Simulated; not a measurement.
Polarisabilities and homonuclear dispersion coefficients (atomic units). Level of theory: non-relativistic Kohn-Sham, LB94 model potential, spin-polarised, spherical densities, point nucleus; open shells are filled with parallel spins first (spin-orbit coupling, left out, can overturn this in heavy ions) (a radial shooting solver on a logarithmic mesh with Libxc functionals). Response by self-consistent Sternheimer equations with the Hartree and adiabatic LDA kernel. For heavy and open-shell atoms this level of theory can miss by tens of per cent. "Uncoupled" leaves out the induced potential. Quadrupole and octupole values are given only where no p, d or f shell is open. The Sternheimer factor gamma scales a distant field gradient at the nucleus by 1 - gamma.

\begin{tabular}{lrrrrrrrrr}
species & configuration & alpha1 (bohr^3) & alpha1, uncoupled & alpha2 (bohr^5) & alpha3 (bohr^7) & C6 & C8 & Sternheimer gamma & recommended alpha1 \\ \hline
Pd3+ & [Kr] 4d7 & 4.222 & 6.251 & - & - & 19.28 & - & - & - \\
F3+ & [He] 2s2 2p2 & 0.9498 & 1.390 & - & - & 0.8411 & - & - & - \\
Be & [He] 2s2 & 42.88 & 81.61 & 342.7 & 5040 & 250.3 & 12430 & 0.846 & 37.74 +/- 0.03 \\
P+ & [Ne] 3s2 3p2 & 14.38 & 23.10 & - & - & 73.77 & - & - & - \\
Zr & [Kr] 4d2 5s2 & 99.74 & 196.5 & - & - & 1264 & - & - & 112 +/- 13 \\
Tc & [Kr] 4d5 5s2 & 68.34 & 133.1 & - & - & 724.1 & - & - & 79 +/- 10 \\
Mg+ & [Ne] 3s1 & 27.36 & 31.78 & 139.3 & 1368 & 106.1 & 3475 & -2.10 & - \\
Ge3+ & [Ar] 3d10 4s1 & 5.482 & 7.326 & 10.15 & 41.29 & 12.72 & 152.7 & -6.89 & - \\
As & [Ar] 3d10 4s2 4p3 & 31.17 & 45.17 & - & - & 259.3 & - & - & 30 +/- 1 \\
\end{tabular}

Recommended values: Schwerdtfeger and Nagle, table of static dipole polarisabilities (2023 update), measured or computed.

Beside tabulated values, note that relativity, absent from the non-relativistic runs, is large for the heavy elements.

Timing: 9 timed runs behind this took 0.19 to 1.4 s of wall time each (median 0.8 s), on one thread (processor not recorded).
